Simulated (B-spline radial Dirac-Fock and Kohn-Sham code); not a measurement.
Z = 87 (francium), transition energy 38.1 keV. These are calculated numbers from a radial atomic solver; the model is a Dirac-Hartree-Slater potential of the neutral atom with a Latter tail (no hole, which puts coefficients of high multipoles low close above an edge), finite nucleus with surface currents. The K shell is not open to conversion at this energy. Subshells that would emit electrons below 1 keV are left out.

**Question.** A pure transition shows α(L) = 42500, L1/L2 = 0.0205 and L1/L3 = 0.0220. What is its multipolarity?
A. E2
B. M2
C. M1
D. M4
E. E1
F. E3
G. E4
H. M3

**Answer.** F. For comparison, α(L), L1/L2, L1/L3 are E1 1.08, 0.914, 0.765; E2 687, 0.0283, 0.0291; E4 1.06e+06, 0.0152, 0.0156; M1 36.7, 8.86, 126; M2 2460, 15.4, 2.08; M3 188000, 16.4, 0.183; M4 7.66e+06, 14.8, 0.0497.
